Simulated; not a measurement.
Md99+, 2 electrons, occupied as [He] (the NIST ground configuration). Method: scalar-relativistic Kohn-Sham, LDA (Slater exchange, VWN5 correlation), spin-polarised, spherical densities, finite nucleus; Fermi nuclear charge, rms radius 5.89 fm (estimated from 0.836 A^(1/3) + 0.57 fm); computed with a radial shooting solver on a logarithmic mesh with Libxc functionals.

Normalised radial functions P(r) = r R(r), r in bohr:

r,1s
0.000891,3.6463
0.0009576,3.8055
0.001029,3.9694
0.001106,4.1379
0.001188,4.3110
0.001277,4.4883
0.001373,4.6696
0.001475,4.8546
0.001598,5.0640
0.001717,5.2555
0.001845,5.4492
0.001983,5.6444
0.002131,5.8405
0.00229,6.0366
0.002461,6.2318
0.002645,6.4249
0.002842,6.6148
0.003055,6.8002
0.003283,6.9796
0.003556,7.1699
0.003821,7.3313
0.004107,7.4814
0.004413,7.6182
0.004743,7.7397
0.005097,7.8437
0.005477,7.9280
0.005886,7.9905
0.006326,8.0287
0.006798,8.0406
0.007364,8.0205
0.007914,7.9703
0.008505,7.8878
0.00914,7.7717
0.009822,7.6211
0.01056,7.4353
0.01134,7.2145
0.01219,6.9590
0.0131,6.6702
0.01408,6.3501
0.01513,6.0012
0.01639,5.5842
0.01761,5.1871
0.01893,4.7743
0.02034,4.3514
0.02186,3.9242
0.02349,3.4991
0.02525,3.0822
0.02713,2.6796
0.02916,2.2970
0.03133,1.9394
0.03394,1.5766
0.03648,1.2844
0.0392,1.0267
0.04212,0.8042
0.04527,0.6163
0.04865,0.4613

1s: eigenvalue -161960 eV, 0 radial nodes, <r> = 0.0118 bohr, 90 % of the charge inside 0.0220 bohr.

The run behind this took 0.04 s of wall time on one thread (processor not recorded).
